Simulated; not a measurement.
Values are calculated unless marked as measured or tabulated.
Task: These are the eigenvalues of the occupied orbitals of an atom or ion with whole-number occupations (hartree). Level of theory: scalar-relativistic Kohn-Sham, PBE, spin-unpolarised, spherical densities, point nucleus (a radial shooting solver on a logarithmic mesh with Libxc functionals).

orbital  eigenvalue
1s        -4250.807
2s        -1065.740

Which element is it, and in what charge state? The configuration may be excited.

Result: Z = 88, radium, charge +84: Ra84+ in [He] 2s2. The 1s level, -4250.8 hartree, gives Z - s = 92.2 by -(Z - s)^2/2, which with screening and relativity narrows Z to a few neighbours, and the depths must fix Z and the occupations together.

Timing: the calculation behind this took 0.03 s on one thread (processor not recorded).
